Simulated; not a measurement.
Molecule: C2Si, net charge 0, singlet state. SMILES: [Si]1[C][C]1
Coordinates optimised at B3LYP-D3(BJ)/def2-TZVP:
```
C
C 1 1.2604
Si 1 1.8443 2 70.02
```

**Question.** Give the harmonic wavenumbers at B3LYP-D3(BJ)/def2-TZVP (finite differences of forces, unscaled).

**Answer.** 119, 794, 1839 cm⁻¹. Zero-point energy 3.9 kcal/mol.

**Question.** From these and the geometry, give the ideal-gas thermochemistry at 298.15 K and 1 atm (rigid rotor, harmonic oscillator).

**Answer.** Point group C2v, rotational symmetry number 2. Rotational constants 52.97, 12.99, 10.43 GHz. S(trans) 37.77, S(rot) 19.95, S(vib) 3.33, S(elec, spin only) 0.00, S 61.1 cal/(mol K). H(298) - H(0) 2.86 kcal/mol; G - E(el) -11.4 kcal/mol.
